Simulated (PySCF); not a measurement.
Two species compared at the same levels of theory.

First species: C5H7Cl2F.
SMILES: `C=C(C)CC(F)(Cl)Cl`

Second species: C5H13OP.
SMILES with atom numbers: `[CH3:1][P@@H:2](=[O:3])[C:4]([CH3:5])([CH3:6])[CH3:7]` (hydrogens: H8, H9, H10 on C1; H11 on P2; H12, H13, H14 on C5; H15, H16, H17 on C6; H18, H19, H20 on C7)

Levels: PBE0/pcSseg-1 for dipole moment, HOMO energy, LUMO energy and HOMO–LUMO gap; GFN2-xTB for rotational constant A and rotational constant C. Geometries: GFN2-xTB. Each structure is a single optimised conformer of the isolated species, non-relativistic unless stated. Electronic properties by PySCF.

Dipoles, sizes and rotational constants follow the conformer. The torsions of the flexible species, by atom-mapped SMILES:
- `[CH2:1]=[C:2]([CH3:3])[CH2:4][C:5]([F:6])([Cl:7])[Cl:8]`: C1–C2–C4–C5 -99°, C2–C4–C5–F6 -67°
- `[CH3:1][P@@H:2](=[O:3])[C:4]([CH3:5])([CH3:6])[CH3:7]`: C1–P2–C4–C5 173°

Q: Which has the higher LUMO energy?

A: The second: 1.01 eV against -0.55 eV, a difference of 1.56 eV.

Q: Which has the higher rotational constant C?

A: The second: 1.515 GHz against 0.884 GHz, a difference of 0.631 GHz.

Q: Which of the two has the higher dipole moment, and by how much?

A: The second: 3.94 D against 2.14 D, a difference of 1.80 D.

Q: Which of the two has the higher rotational constant A, and by how much?

A: The second: 2.800 GHz against 2.138 GHz, a difference of 0.662 GHz.

Q: Which has the higher HOMO–LUMO gap?

A: The second: 8.45 eV against 7.05 eV, a difference of 1.40 eV.

Q: Which has the higher HOMO energy?

A: The second: -7.44 eV against -7.60 eV, a difference of 0.16 eV.

On the first: The dipole equals about 7.1 × 10⁻³⁰ C·m (1 D = 3.33564 × 10⁻³⁰ C·m).

On the second: A dipole of 3.94 D is allowed in C1, and pure rotational transitions are dipole-allowed. The dipole matches unit charges of opposite sign 0.82 Å apart (1 e·Å = 4.8032 D).

Of two timed runs behind this (PBE0/pcSseg-1 NMR shielding; inputs of 15 to 20 atoms), the shorter took 23 s of wall time and the longer 31 s, on one thread of Arm Neoverse V1 or Arm Neoverse V2. The hosts were shared with other jobs.
